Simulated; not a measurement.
Species: No II. Configuration: [Rn] 5f14 7s0.75 6f0.25 (fractional occupations, a model configuration). Calculated with a radial shooting solver on a logarithmic mesh with Libxc functionals: scalar-relativistic Kohn-Sham, SCAN, spin-polarised, spherical densities, finite nucleus; open shells are filled with parallel spins first (spin-orbit coupling, left out, can overturn this in heavy ions); meta-GGA in the generalised Kohn-Sham scheme; Fermi nuclear charge, rms radius 5.9 fm (estimated from 0.836 A^(1/3) + 0.57 fm).

Local quantities along the radius. ELF = 1/(1 + alpha^2) is the electron localisation function; alpha = (tau - tau_W)/tau_unif compares the Pauli kinetic energy density with that of the uniform gas (summed over spins). tau is taken from the large components.

```
   r/bohr * ELF (the largest magnitude, 1, reaches the edge; | marks zero)
 0.001206 |                                                      *
 0.001438 |                                                      *
 0.001715 |                                                      *
 0.002062 |                                                      *
 0.002458 |                                                      *
 0.002931 |                                                      *
 0.003496 |                                                      *
 0.004202 |                                                      *
  0.00501 |                                                     *
 0.005974 |                                                    *
 0.007181 |                                                  *
 0.008563 |                                             *
  0.01021 |                                    *
  0.01227 |                         *
  0.01464 |                   *
  0.01745 |                  *
  0.02098 |                       *
  0.02502 |                                *
  0.02983 |                                      *
  0.03585 |                                        *
  0.04275 |                                    *
  0.05098 |                           *
  0.06128 |                   *
  0.07307 |                     *
  0.08714 |                              *
   0.1047 |                                     *
   0.1249 |                                  *
   0.1489 |                      *
   0.1776 |                 *
   0.2135 |                           *
   0.2545 |                                     *
   0.3035 |                                    *
   0.3648 |                        *
   0.4351 |               *
   0.5188 |                        *
   0.6236 |                                  *
   0.7436 |                                *
   0.8867 |                          *
    1.066 |                        *
    1.271 |                          *
    1.515 |                           *
    1.822 |                       *
    2.172 |               *
     2.59 |       *
    3.113 |     *
    3.713 |          *
    4.427 |              *
    5.321 | *
    6.345 *
    7.566 *
    9.023 *
    10.85 *
    12.93 *
    15.42 *
    18.54 *
     22.1 *
    26.36 *
```

On this mesh the ELF has minima near r = 0.017, 0.061, 0.18, 0.44, 1.1, 3.1 bohr, which separate the shells, and maxima near 0.036 (0.75), 0.10 (0.70), 0.25 (0.70), 0.62 (0.64), 1.5 (0.51), 4.4 (0.28).

Self-consistent cycle (total energy in hartree, residual of the potential): 1: -36528.38427, 2e+01; 2: -36544.38196, 9e+00; 3: -36546.60746, 2e+00; 4: -36546.51102, 7e-01; 5: -36546.64396, 4e-01; 6: -36546.71468, 1e-02; 7: -36546.71772, 4e-03; 8: -36546.71814, 2e-03; 9: -36546.71820, 1e-03; 10: -36546.71821, 6e-04; 11: -36546.71821, 3e-04; 12: -36546.71821, 1e-04; 13: -36546.71821, 5e-05; 14: -36546.71821, 1e-05; 15: -36546.71821, 5e-06.

Time and hardware: the calculation behind this took 0.44 s of wall time on one thread (processor not recorded).
